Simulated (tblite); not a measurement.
Parent: `[SiH3:1][CH2:2][C:3]1=[CH:4][SiH2:5][CH2:6]1` with Si1–C2–C3–C4 -100°, C4H10Si2.

Structures optimised with GFN2-xTB, isolated species. One conformer each, not checked by frequencies here.

```csv
coordinate of the parent,value
Si1–C2,1.912 Å
C2–C3,1.477 Å
C3=C4,1.344 Å
C4–Si5,1.877 Å
Si5–C6,1.927 Å
C3–C6,1.510 Å
Si1–C2–C3,111.2°
C2–C3–C4,130.7°
C2–C3–C6,124.5°
C4–C3–C6,104.8°
C3–C4–Si5,94.7°
C4–Si5–C6,73.0°
C3–C6–Si5,87.5°
```

Task: How does the shared frame change in `[O:1]=[C:2]([OH:3])[C:4]1=[C:5]([CH2:6][SiH3:7])[CH2:8][SiH2:9]1` with O1–C2–O3–H 0°, O1–C2–C4–C5 6°, C4–C5–C6–Si7 -86°, C5H10O2Si2? Atoms pair as Si1 = Si7, C2 = C6, C3 = C5, C4 = C4, Si5 = Si9, C6 = C8 (parent first).

Result: 
| parent | relative | value in the relative | change |
| --- | --- | --- | --- |
| Si1–C2 | Si7–C6 | 1.921 Å | +0.009 |
| C2–C3 | C6–C5 | 1.458 Å | -0.019 |
| C3=C4 | C5=C4 | 1.362 Å | +0.018 |
| C4–Si5 | C4–Si9 | 1.881 Å | +0.004 |
| Si5–C6 | Si9–C8 | 1.935 Å | +0.008 |
| C3–C6 | C5–C8 | 1.505 Å | -0.005 |
| Si1–C2–C3 | Si7–C6–C5 | 109.1° | -2.1 |
| C2–C3–C4 | C6–C5–C4 | 130.2° | -0.5 |
| C2–C3–C6 | C6–C5–C8 | 125.9° | +1.4 |
| C4–C3–C6 | C4–C5–C8 | 103.9° | -0.9 |
| C3–C4–Si5 | C5–C4–Si9 | 95.1° | +0.4 |
| C4–Si5–C6 | C4–Si9–C8 | 72.6° | -0.4 |
| C3–C6–Si5 | C5–C8–Si9 | 88.4° | +0.9 |

Of the parent's bonds, C2–C3 and C3–C4 change most and about equally (-0.019 to +0.018 Å). Bonds of the relative outside the shared frame: O1=C2 1.214, C2–O3 1.355, C2–C4 1.441 Å. Point group C1 → C1.

Task: How does the shared frame change in `[SiH3:1][CH2:2][C:3]1=[C:4]([CH2:5][SiH3:6])[SiH2:7][CH2:8]1` with Si1–C2–C3–C4 -101°, C3–C4–C5–Si6 103°, C5H14Si3? Atoms pair as Si1 = Si1, C2 = C2, C3 = C3, C4 = C4, Si5 = Si7, C6 = C8 (parent first).

Result: 
```
   parent   relative  value in the relative  change
   Si1–C2     Si1–C2                1.909 Å  -0.003
    C2–C3      C2–C3                1.479 Å  +0.002
    C3=C4      C3=C4                1.348 Å  +0.004
   C4–Si5     C4–Si7                1.883 Å  +0.006
   Si5–C6     Si7–C8                1.923 Å  -0.004
    C3–C6      C3–C8                1.512 Å  +0.002
Si1–C2–C3  Si1–C2–C3                 111.7°    +0.5
 C2–C3–C4   C2–C3–C4                 131.6°    +0.9
 C2–C3–C6   C2–C3–C8                 123.6°    -0.9
 C4–C3–C6   C4–C3–C8                 104.8°     0.0
C3–C4–Si5  C3–C4–Si7                  94.4°    -0.3
C4–Si5–C6  C4–Si7–C8                  73.1°    +0.1
C3–C6–Si5  C3–C8–Si7                  87.7°    +0.2
```

Of the parent's bonds, C4–Si5 changes most (+0.006 Å). Bonds of the relative outside the shared frame: C4–C5 1.487, C5–Si6 1.905 Å. Point group C1 → C1.

All values are computed, not measured.

Run times: 3 timed runs behind this (GFN2-xTB geometry optimisation; inputs of 16 to 22 atoms) took 1.8 to 7.6 s of wall time each, on one thread of Intel Xeon at 2.5 GHz. The hosts were shared with other jobs, which can slow a run.
